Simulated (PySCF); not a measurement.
HO4S, SMILES S(=O)(=O)([O-])O, charge -1. Atoms are numbered in the order given.

```xyz
6

O      1.3029    -0.8241     0.0000
S     -0.1409     0.0563     0.0000
O      0.3645     1.4529     0.0000
O     -0.8159    -0.3626    -1.2401
O     -0.8159    -0.3626     1.2401
H      1.9701    -0.1289     0.0000
```
Charge -1, spin multiplicity 1.

Geometry: PBE0-D3(BJ)/def2-SVPD. The values are those of a single conformer.

Level of theory: PBE/def2-SVPD (PySCF).

Mulliken values depend strongly on the basis, most of all with diffuse functions as here. ESP charges are fitted to the potential on shells at 1.4 to 2.0 van der Waals radii. Atomic charges (e):

| atom | IAO | ESP fit | Mulliken | meta-Löwdin |
|---|---|---|---|---|
| O1 | -0.78 | -0.62 | -0.58 | -0.73 |
| S2 | 2.20 | 1.13 | 1.53 | 2.00 |
| O3 | -0.94 | -0.66 | -0.76 | -0.89 |
| O4 | -0.92 | -0.60 | -0.72 | -0.85 |
| O5 | -0.92 | -0.60 | -0.72 | -0.85 |
| H6 | 0.35 | 0.36 | 0.26 | 0.32 |
